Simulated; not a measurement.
Correlation energies from several functionals, in hartree. Species: Ge25+ [He] 2s2 2p3; B4+ 1s1; Hg [Hg]; Rb+ [Kr]. All-electron calculation, non-relativistic Kohn-Sham, r2SCAN, spin-polarised, spherical densities, point nucleus; meta-GGA in the generalised Kohn-Sham scheme. Program: a radial shooting solver on a logarithmic mesh with Libxc functionals. Every spin shell is full or empty, so the densities are truly spherical. Functionals are evaluated on that one density, not self-consistently.

functional	Ge25+	B4+	Hg	Rb+
PW92	-0.75142	-0.040591	-8.3229	-3.3273
PZ	-0.73824	-0.040797	-8.3297	-3.3253
Wigner	-0.29780	0	-4.3263	-1.9188
Chachiyo	-0.73007	-0.040165	-8.2312	-3.2797
P86	-0.38687	0.0040604	-5.5126	-2.0390
PW91	-0.28273	-0.0083474	-5.2599	-1.9452
AM05	-0.67408	-0.035437	-7.8417	-3.0773
SCAN	-0.23332	0	-4.9423	-1.7828
B95	-0.35323	0	-6.0738	-2.1585
Tao-Mo	-0.19832	0	-4.7954	-1.7153

Time and hardware: 4 timed runs behind this took 0.04 to 0.27 s of wall time each, on one thread (processor not recorded).
